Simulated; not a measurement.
Coulomb parameter of the 5f shell of the berkelium ion Bk3+ in the model configuration [Rn] 5f6.5 6d1.5, as a second difference U = [E(n + 1) + E(n - 1) - 2 E(n)] / (1)^2 with all orbitals relaxed. "Bare": the charge of the atom changes with n. "Screened": the 6d shell takes up the change at fixed total charge, which measures U(5f,5f) + U(6d,6d) - 2 U(5f,6d). Method: Dirac Kohn-Sham, PBE, spin-unpolarised, spherical densities, point nucleus; open shells are shared between the two j in proportion to 2j + 1; computed with a radial shooting solver on a logarithmic mesh with Libxc functionals.

| case | configuration | E - E(n) (eV) |
|---|---|---|
| start | [Rn] 5f6.5 6d1.5 | 0.000 |
| bare +1 | [Rn] 5f7.5 6d1.5 | -30.621 |
| bare -1 | [Rn] 5f5.5 6d1.5 | 46.042 |
| screened +1 | [Rn] 5f7.5 6d0.5 | -11.088 |
| screened -1 | [Rn] 5f5.5 6d2.5 | 14.059 |

U(bare) = 15.422 eV, U(screened by 6d) = 2.970 eV.

Cost: 5 timed runs behind this took 0.27 to 0.37 s of wall time each (median 0.36 s), on one thread (processor not recorded).
